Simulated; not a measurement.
C2H9BSe⁻, that is B(SeMe2)H3 with one electron more. Charge -1, multiplicity 2. Geometry PBE0-D4/def2-SVP, that of the neutral singlet; atoms count from 1.

```xyz
13

B    -0.3254    1.6509   -0.7229
Se    0.8438   -0.0345   -0.4397
C    -0.4276   -1.4410   -0.8187
C     0.8265   -0.1843    1.4879
H    -1.3649   -1.2225   -0.2901
H    -0.0155   -2.4140   -0.5212
H    -0.6051   -1.4240   -1.9019
H    -0.2052   -0.0623    1.8430
H     1.2464   -1.1507    1.7962
H     1.4466    0.6347    1.8748
H    -0.4877    1.6591   -1.9337
H     0.3979    2.5464   -0.3140
H    -1.3297    1.4422   -0.0596
```

The highest occupied level of the charge -1 doublet lies above zero (up to 1.64 eV). By energy differences it is unbound by 0.58 eV (vertical, to the charge 0 singlet, at PBE0-D4/def2-TZVPD) and held by the finite basis.

**Question.** Estimate the Mulliken populations from the PBE0/def2-TZVPD orbitals of the program.

**Answer.** 
```csv
atom,charge (e),spin (α − β)
B1,-0.94,0.72
Se2,0.37,-0.20
C3,-0.95,0.43
C4,-0.95,0.43
H5,0.32,-0.12
H6,0.30,-0.02
H7,0.24,-0.06
H8,0.32,-0.12
H9,0.30,-0.02
H10,0.23,-0.05
H11,-0.07,0.00
H12,-0.07,0.00
H13,-0.08,0.01
```
Mulliken values and Mayer orders depend strongly on the basis. With diffuse functions, as here, like atoms can get unlike values, and bond orders can come out too low or too high.

**Question.** Where does the spin sit?

**Answer.** Summed by element: B 0.72, Se -0.20, C 0.86, H -0.38, of 1 unpaired in all. Largest on single atoms: B1 0.72, C4 0.43, C3 0.43.

**Question.** And the Mayer bond orders between bonded heavy atoms (over 0.3)?

**Answer.** B1–Se2 0.51 (2.07 Å); Se2–C3 0.90 (1.93 Å); Se2–C4 0.90 (1.93 Å). Values over 0.3 also appear between atoms too far apart for a bond (B1–C3 0.50 at 3.10 Å; B1–C4 0.50 at 3.10 Å; C3–C4 0.33 at 2.91 Å); they arise where an orbital or an unpaired electron spreads over both atoms.
